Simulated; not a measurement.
Problem. These are the eigenvalues of the occupied orbitals of an atom or ion with whole-number occupations (hartree). Calculated with a radial shooting solver on a logarithmic mesh with Libxc functionals: scalar-relativistic Kohn-Sham, PBE, spin-polarised, spherical densities, point nucleus.

orbital  eigenvalue
1s down   -4268.414
1s up     -4268.414
2s up     -799.2378
2s down   -799.2377
2p up     -663.7422
2p down   -663.7422
3s up     -202.8703
3s down   -202.8631
3p up     -165.2788
3p down   -165.2713
3d up     -132.7906
3d down   -132.7848
4s up     -52.76615
4s down   -52.76139
4p up     -40.49284
4p down   -40.48893
4d up     -28.18055
4d down   -28.17629
4f up     -15.13262
4f down   -15.12571
5s up     -12.83604
5s down   -12.81170
5p up      -9.04703
5p down    -9.01397
5d up      -5.06263
5d down    -5.02024
6s up      -3.11585
6s down    -3.07076
6p up      -2.15322
6p down    -2.11797
5f up      -1.48263

Which element is it, and in what charge state? The configuration may be excited. Open shells, if any, are filled with parallel spins first.

Solution. Z = 92, uranium, charge +4: U4+ in [Rn] 5f2. The list shows which subshells hold electrons but not how many an open one holds; the 1s level, -4268.4 hartree, gives Z - s = 92.4 by -(Z - s)^2/2, which with screening and relativity narrows Z to a few neighbours, and the depths of the outer levels then fix element, charge and occupations together.

The run behind this took 0.61 s of wall time on one thread (processor not recorded).
